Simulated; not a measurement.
Values are calculated unless marked as measured or tabulated.
All-electron atom: Th2+ in [Rn] 5f1 6d1 (the NIST ground configuration). Level of theory: Dirac Kohn-Sham, PBE, spin-unpolarised, spherical densities, finite nucleus; open shells fill j = l - 1/2 first; Fermi nuclear charge, rms radius 5.7848 fm (a radial shooting solver on a logarithmic mesh with Libxc functionals). Some entries of the table are withheld. Estimate them.

| orbital | occ. | eigenvalue (eV) | <1/r> (bohr^-1) | r(max) (bohr) |
|---|---|---|---|---|
| 1s1/2 | 2 | -109672.8 | 117.8 | 0.008453 |
| 2s1/2 | 2 | -20323.42 | 29.65 | 0.05021 |
| 2p1/2 | 2 | -19601.50 | 29.63 | 0.03601 |
| 2p3/2 | 4 | -16168.88 | 22.22 | 0.04469 |
| 3s1/2 | 2 | -5098.552 | 10.82 | 0.1415 |
| 3p1/2 | 2 | -4766.505 | 10.73 | 0.1312 |
| 3p3/2 | 4 | -3980.349 | 8.776 | 0.1484 |
| 3d3/2 | 4 | -3443.498 | 8.678 | 0.1144 |
| 3d5/2 | 6 | -3282.130 | 8.275 | 0.1190 |
| 4s1/2 | 2 | -1287.497 | 4.631 | 0.3156 |
| 4p1/2 | 2 | -1138.150 | 4.524 | 0.3117 |
| 4p3/2 | 4 | -935.5692 | 3.850 | 0.3455 |
| 4d3/2 | 4 | -694.6416 | 3.667 | 0.3337 |
| 4d5/2 | 6 | -657.1606 | 3.526 | 0.3436 |
| 4f5/2 | 6 | -341.1558 | (1) | 0.2942 |
| 4f7/2 | 8 | -331.6023 | (2) | 0.2986 |
| 5s1/2 | 2 | -289.5850 | (3) | 0.6613 |
| 5p1/2 | 2 | -232.6603 | 1.922 | 0.6822 |
| 5p3/2 | 4 | -186.3634 | 1.675 | 0.7541 |
| 5d3/2 | 4 | -102.8734 | 1.448 | 0.8225 |
| 5d5/2 | 6 | -96.0959 | 1.396 | 0.8466 |
| 6s1/2 | 2 | -55.4179 | 0.8520 | 1.425 |
| 6p1/2 | 2 | -39.3485 | 0.7520 | 1.563 |
| 6p3/2 | 4 | -31.8569 | 0.6538 | 1.755 |
| 6d3/2 | 1 | -13.9764 | 0.4484 | 2.362 |
| 5f5/2 | 1 | -13.7248 | 0.8200 | 1.163 |
| 6d5/2 | 0 | -13.3838 | 0.4313 | 2.451 |
| 5f7/2 | 0 | -13.1294 | 0.7975 | 1.189 |

Answer. 
(1) 4f5/2 <1/r> (bohr^-1): 3.248
(2) 4f7/2 <1/r> (bohr^-1): 3.195
(3) 5s1/2 <1/r> (bohr^-1): 2.033

Timing: the calculation behind this needed 0.29 s on one thread (processor not recorded).
